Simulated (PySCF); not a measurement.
Calculation: PySCF with TPSSh-D3(BJ)/def2-TZVP // BP86-D3(BJ)/def2-SVP. Isolated molecules, 0 K electronic values unless said otherwise. 

Reference species: [Ti(CH3)4] (neutral, multiplicity 1).

```json
{
  "HOMO": "-6.78 eV",
  "coordination_number": "4"
}
```

Changed species: [Ti(F)3(CH3)] (1 of 4 F replaced by CH3; the reference has 4 of 4 F replaced by CH3).

What does the change do to the HOMO and coordination number?

the HOMO falls by 1.26 eV, to -8.04 eV; the coordination number hardly moves.
